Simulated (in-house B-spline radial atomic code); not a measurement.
# Th VI (Th5+): [Xe] (4f5/2)6 (4f7/2)7 5d10 6s2 (6p1/2)1 (6p3/2)4 (9d3/2)1 (an excited or competing configuration)

Computed with a B-spline radial code for spherical atoms: Dirac-Hartree-Fock, average of the jj configuration, Fermi nucleus of rms radius 5.7848 fm.

Effective charges: Z_r = [3n² - l(l+1)]/(2<r>) from the radius, Z_e = n√(-2ε) from the energy, and Slater's rules. Values are occupation-weighted means over j. An effective charge above Z reflects the relativistic contraction of the inner shells.

```
shell  electrons   ε (eV)  <r> (bohr)     Z_r    Z_e  Slater
   1s          2  -110520      0.0141  106.35  90.13   89.70
   2s          2   -20732     0.05845  102.65  78.07   85.85
   2p          6   -17661     0.05414   92.35  72.06   85.85
   3s          2  -5347.8      0.1519   88.87  59.48   78.75
   3p          6    -4464      0.1549   80.69  54.34   78.75
   3d         10  -3541.2      0.1423   73.79  48.40   68.85
   4s          2  -1453.1      0.3304   72.63  41.34   62.25
   4p          6  -1154.3      0.3521   65.32  36.84   62.25
   4d         10   -804.9      0.3675   57.14  30.77   50.85
   4f         13   -449.4      0.3655   49.25  22.99   39.80
   5s          2  -388.03      0.6935   54.07  26.70   33.20
   5p          6  -291.14        0.77   47.40  23.13   33.20
   5d         10  -171.86       0.902   38.25  17.77   19.85
   6s          2  -114.24        1.47   36.73  17.39   13.60
   6p          5  -84.312       1.708   31.02  14.94   13.60
   9d          1  -12.087       9.739   12.17   8.48    6.00
```

The least bound orbital is 9d3/2 at -12.09 eV, and it is also the most diffuse (<r> = 9.739 bohr). The part-filled 4f shell lies below the filled 6s shell in orbital energy.

For the 1s electron the small component carries 12.1 % of the norm, the zero-frequency Breit interaction raises the level by 473.2 eV, self-energy by 320.4 eV, and vacuum polarisation lowers it by 77.33 eV.

Cost: the run behind this took 2.7 s of wall time on one thread (processor not recorded).
